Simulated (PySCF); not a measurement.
Intended: C4H5N, triplet, geometry from GFN2-xTB (a higher spin typed on purpose: for a closed-shell molecule this is an excited state), M06/3-21G (PySCF).

Input for PySCF:
```python
from pyscf import gto, scf, dft

mol = gto.M(
    atom='''
C 
C  1 1.352258
C  2 1.429880 1 108.439990
N  3 1.418538 2 109.704098 1 7.914986
C  4 1.427909 3 104.079739 2 -15.426062
H  1 1.071076 2 129.004316 3 -179.589723
H  2 1.073416 1 127.902414 6 -0.474830
H  3 1.073724 4 121.081847 5 151.775620
H  4 1.015557 3 116.287331 8 22.357568
H  5 1.083823 4 119.279809 9 2.340053
''',
    basis='3-21g',
    charge=0,
    spin=2,
    verbose=4,
)

mf = dft.UKS(mol)
mf.xc = 'm60'
mf.kernel()
```

Output, abridged:

```
[INPUT]  6 H     -0.674112667294  -0.005960013123  -0.832310271361 AA   -1.273888318285  -0.011262792501  -1.572838463535 Bohr   0.0
[INPUT]  7 H      2.011677248431  -0.013083772166  -0.846886638672 AA    3.801519050553  -0.024724746070  -1.600383805644 Bohr   0.0
[INPUT]  8 H      2.760292690701   0.315258799489   1.730684912077 AA    5.216197209064   0.595752789394   3.270520491743 Bohr   0.0
[INPUT]  9 H      0.740136886125   0.311648430410   3.114168667514 AA    1.398656009465   0.588930180626   5.884925887304 Bohr   0.0
[INPUT] 10 H     -1.175000166783   0.797881643452   1.734477228052 AA   -2.220428511538   1.507777785941   3.277686930313 Bohr   0.0

nuclear repulsion = 158.099303383755
number of shells = 35
number of NR pGTOs = 90
number of NR cGTOs = 55
basis = 3-21g
ecp = {}

******** <class 'pyscf.dft.uks.UKS'> ********
method = UKS
initial guess = minao
damping factor = 0
level_shift factor = 0
DIIS = <class 'pyscf.scf.diis.CDIIS'>
diis_start_cycle = 1
diis_space = 8
diis_damp = 0
SCF conv_tol = 1e-09
SCF conv_tol_grad = None
SCF max_cycles = 50
direct_scf = True
direct_scf_tol = 1e-13
number electrons alpha = 19  beta = 17
XC library pyscf.dft.libxc version 7.1.2
    S. Lehtola, C. Steigemann, M. J. T. Oliveira, and M. A. L. Marques,  SoftwareX 7, 1–5 (2018)
XC functionals = m60
Traceback (most recent call last):
  File "input.py", line 24, in <module>
  File "<string>", line 2, in kernel
  File "site-packages/pyscf/scf/hf.py", line 2089, in scf
  File "site-packages/pyscf/dft/uks.py", line 184, in dump_flags
  File "site-packages/pyscf/dft/rks.py", line 367, in dump_flags
  File "site-packages/pyscf/dft/libxc.py", line 301, in xc_reference
  File "site-packages/pyscf/dft/libxc.py", line 1435, in _get_xc
  File "site-packages/pyscf/dft/libxc.py", line 1426, in _get_system_xc
  File "site-packages/pyscf/dft/libxc.py", line 1279, in __init__
  File "site-packages/pyscf/dft/libxc.py", line 686, in parse_xc
  File "site-packages/pyscf/dft/libxc.py", line 637, in parse_token
KeyError: "LibXCFunctional: name 'M60' not found."
```

Q: Diagnose this run.

A: The functional is misspelt as m60. The program stops before any SCF cycle: `KeyError: "LibXCFunctional: name 'M60' not found."`. Mend: type m06.
```diff
 mf = dft.UKS(mol)
-mf.xc = 'm60'
+mf.xc = 'm06'
 mf.kernel()
```
The mended run converges to -208.77097 Eh.
